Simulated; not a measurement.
Basis-set extrapolation for C$_{7}$H$_{12}$ (`CC1=CCCCC1`) (PBE0-D4/def2-TZVP geometry, frozen core). Multiplicity 1, RHF reference.

|  | def2-TZVPP | def2-QZVPP |
| --- | --- | --- |
| HF | -272.146584 | -272.158828 |
| MP2 correlation | -1.184248 | -1.257643 |
| CCSD(T) correlation | -1.300089 | not run |

Energies in hartree. Use E(X) = E(∞) + A·exp(−7.88·√X) for Hartree–Fock and E(X) = E(∞) + B·X^(−2.97) for correlation, with X = 3 and 4, and add CCSD(T) minus MP2 of the smaller set to the MP2 limit.

What is the CCSD(T) energy at the basis-set limit?

HF limit: -272.158828 + (-0.012244) × 0.13774 = -272.16051. MP2 limit: -1.257643 + (-0.073395) × 0.74074 = -1.31201. Higher-order term: -1.300089 − (-1.184248) = -0.11584. Total: -273.58836 hartree, 372.0 kJ/mol below CCSD(T)/def2-TZVPP.

Wall-clock time of a run on this molecule: CCSD(T)/def2-TZVPP single point, 18 s. It ran on one NVIDIA H100 GPU, with 2 threads of AMD EPYC 7R13. Shared host and GPU; development build.
